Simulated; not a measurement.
All-electron atom: neutral lawrencium in [Rn] 5f14 7s2 7p1.

Method: Dirac Kohn-Sham, PBE, spin-unpolarised, spherical densities, finite nucleus; open shells fill j = l - 1/2 first; Fermi nuclear charge, rms radius 5.95 fm (estimated from 0.836 A^(1/3) + 0.57 fm); computed with a radial shooting solver on a logarithmic mesh with Libxc functionals.

Energy parts (eV):
total: -1026590.14
kinetic: 1351061.54
electron-nucleus: -2737656.98
Hartree: 376178.11
exchange-correlation: -16172.81

Orbitals (lengths in bohr, moments of r in powers of bohr; <r^-3> diverges for s and p1/2; r(max) is where P^2 peaks):
orbital  occ.  eigenvalue (eV)    r(max)   <1/r>  <r^-3>  small-component weight
1s1/2       2        -153252.9  0.006496   152.6       -                1.67e-01
2s1/2       2        -29939.91   0.04045   39.72       -                4.03e-02
2p1/2       2        -29042.39   0.02771   39.87       -                4.06e-02
2p3/2       4        -22212.33   0.03820   26.01   53710                3.25e-02
3s1/2       2        -7819.433    0.1151   14.21       -                1.40e-02
3p1/2       2        -7394.984    0.1056   14.16       -                1.41e-02
3p3/2       4        -5775.588    0.1261   10.47   14020                1.16e-02
3d3/2       4        -5109.109   0.09607   10.38    2523                1.15e-02
3d5/2       6        -4805.587    0.1013   9.735    1801                1.10e-02
4s1/2       2        -2117.946    0.2550   6.091       -                5.32e-03
4p1/2       2        -1917.266    0.2498   5.992       -                5.23e-03
4p3/2       4        -1471.877    0.2882   4.732    3936                4.30e-03
4d3/2       4        -1156.332    0.2746   4.562   681.2                4.08e-03
4d5/2       6        -1078.724    0.2850   4.334   470.8                3.87e-03
4f5/2       6        -662.9650    0.2364   4.103   123.9                3.53e-03
4f7/2       8        -641.0303    0.2409   4.018   114.0                3.44e-03
5s1/2       2        -496.2365    0.5157   2.780       -                1.89e-03
5p1/2       2        -411.4786    0.5244   2.670       -                1.78e-03
5p3/2       4        -293.2254    0.5998   2.182    1037                1.42e-03
5d3/2       4        -169.4141    0.6308   1.964   155.5                1.19e-03
5d5/2       6        -152.1085    0.6540   1.870   105.1                1.11e-03
5f5/2       6         -14.8384    0.7559   1.367   15.80                6.38e-04
5f7/2       8         -12.1854    0.7724   1.322   14.00                6.03e-04
6s1/2       2         -71.9954     1.074   1.155       -                4.62e-04
6p1/2       2         -46.1171     1.157   1.030       -                3.74e-04
6p3/2       4         -27.6664     1.379  0.8149   146.9                2.48e-04
7s1/2       2          -6.0752     2.862  0.3727       -                5.03e-05
7p1/2       1          -2.3905     3.656  0.2784       -                2.64e-05
7p3/2       0          -1.3728     4.544  0.2198   7.979                1.67e-05

The highest occupied level is 7p1/2 at -2.391 eV. The electron density at the nucleus is 1.574e+07 e/bohr^3. The density falls to 0.001 e/bohr^3 at r = 5.21 bohr. Summed over all electrons, <r^2> = 96.55 bohr^2, which gives a Langevin (diamagnetic) susceptibility term of -76.5 x 10^-6 cm^3/mol. For comparison, the ionisation energy in NIST's Atomic Spectra Database is 4.96 eV (measured). In exact Kohn-Sham theory the highest level is minus the ionisation energy, but local and semilocal functionals leave it too shallow, through self-interaction and a potential that decays too fast; potentials with the right tail come closer.

Beside tabulated values, note that spin-unpolarised runs miss the spin-polarisation part of the exchange energy of open shells.

Run time: the run behind this took 0.24 s on one thread (processor not recorded).
